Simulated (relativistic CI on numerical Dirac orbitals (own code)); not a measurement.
**Electric-dipole lines of Md LXVII**

Calculated at this level of theory: Dirac-Coulomb-Breit CI, orbitals from a KLI potential per configuration, model QED, unscaled Slater integrals (own radial code, finite nucleus).

Configuration list (outside the closed core [Ar] 3d10): 4s2 4p5, 4s2 4p4 4d, 4s 4p6, 4s2 4p4 4f, 4s 4p5 4d, 4s 4p5 4f, 4s2 4p3 4d 4f, 4s 4p4 4d2, 4p6 4d, 4p6 4f, 4s 4p4 4f2, 4p5 4d2, 4p4 4d3, 4p4 4d2 4f. Double excitations out of closed p, d and f shells are left out; levels of such configurations are missing from the list, as are those of other unlisted configurations, and high levels can miss mixing partners.

| λ vac (nm) | Lower | Upper | A (s⁻¹) | gf | Branching (%) |
| --- | --- | --- | --- | --- | --- |
| 1.5603 | 4s2 4p5 2P°_3/2 [1] | 4s2 4p4 4d 2P_1/2 [33] | 2.68e+13 | 1.95e+00 | 100.0 |
| 1.5646 | 4s2 4p5 2P°_3/2 [1] | 4s2 4p4 4d 2P_3/2 [32] | 1.68e+13 | 2.47e+00 | 99.9 |
| 1.5679 | 4s2 4p5 2P°_3/2 [1] | 4s2 4p4 4d 2D_5/2 [31] | 1.67e+13 | 3.69e+00 | 100.0 |
| 1.6944 | 4s2 4p4 4d 4D_5/2 [3] | 4s 4p5 4d 2D°_3/2 [79] | 8.44e+12 | 1.45e+00 | 43.4 |
| 1.6949 | 4s2 4p4 4d 4F_9/2 [8] | 4s 4p5 4d 2F°_7/2 [123] | 9.13e+12 | 3.14e+00 | 48.8 |
| 1.7025 | 4s2 4p4 4d 2F_7/2 [5] | 4s 4p5 4d 2F°_5/2 [78] | 1.18e+13 | 3.07e+00 | 60.9 |
| 1.7243 | 4s2 4p4 4d 2D_5/2 [12] | 4s 4p5 4d 2P°_3/2 [130] | 1.14e+13 | 2.03e+00 | 60.2 |
| 1.7277 | 4s2 4p4 4d 2D_5/2 [10] | 4s 4p5 4d 2D°_5/2 [128] | 9.86e+12 | 2.65e+00 | 57.0 |
| 1.7341 | 4s2 4p4 4d 2D_3/2 [6] | 4s 4p5 4d 2D°_3/2 [79] | 7.32e+12 | 1.32e+00 | 37.6 |
| 1.7472 | 4s2 4p4 4d 2F_7/2 [7] | 4s 4p5 4d 2D°_5/2 [109] | 6.84e+12 | 1.88e+00 | 77.4 |
| 1.7551 | 4s2 4p4 4d 4D_5/2 [3] | 4s 4p5 4d 4D°_5/2 [72] | 5.58e+12 | 1.55e+00 | 65.0 |
| 1.7571 | 4s2 4p4 4d 2F_7/2 [5] | 4s 4p5 4d 4F°_7/2 [73] | 6.62e+12 | 2.45e+00 | 81.9 |
| 1.7795 | 4s2 4p4 4d 4F_9/2 [8] | 4s 4p5 4d 4F°_9/2 [101] | 6.07e+12 | 2.88e+00 | 78.1 |
| 3.0813 | 4s2 4p4 4d 2F_7/2 [5] | 4s2 4p4 4f 2G°_9/2 [18] | 1.22e+12 | 1.74e+00 | 96.8 |
| 3.2161 | 4s2 4p5 2P°_3/2 [1] | 4s2 4p4 4d 2D_5/2 [12] | 2.96e+12 | 2.76e+00 | 100.0 |
| 3.2204 | 4s2 4p4 4f 2G°_9/2 [18] | 4s2 4p3 4d 4f 2H_11/2 [98] | 2.41e+12 | 4.50e+00 | n/a |
| 3.2602 | 4s2 4p4 4f 4G°_11/2 [21] | 4s2 4p3 4d 4f 4H_13/2 [114] | 1.91e+12 | 4.27e+00 | n/a |
| 3.2649 | 4s2 4p5 2P°_3/2 [1] | 4s2 4p4 4d 2P_3/2 [11] | 2.15e+12 | 1.37e+00 | 100.0 |
| 3.2665 | 4s2 4p4 4f 4F°_7/2 [16] | 4s2 4p3 4d 4f 2G_9/2 [94] | 1.47e+12 | 2.35e+00 | n/a |
| 3.6961 | 4s2 4p4 4d 4F_9/2 [8] | 4s2 4p4 4f 4G°_11/2 [21] | 7.74e+11 | 1.90e+00 | 100.0 |

Terms are leading LS components. Brackets give the number of a level in order of energy, since labels repeat. The list gives strong lines, with weight on those to low levels, without lines whose two gauges differ by over a factor of 2.5, among the lowest 200 of 2463 levels, so that lines to higher ones, which can be the strongest, are missing. Levels whose partners in the same complex of configurations lie outside the list can be far off, and so can their lines. Rates are taken at the computed energies, electric ones in the length gauge.

At this charge energies of transitions that change n are usually good to better than 1 %, and those within a shell (Δn = 0) to a few per cent.

LS names give the leading component of a level, which can be under half, so a name can repeat, a term be missing and a line seem to break the LS rules.

Timing: the calculation behind this took 2.5 s of wall time on one thread of Arm Neoverse N1. The host was shared, so the time is rough.
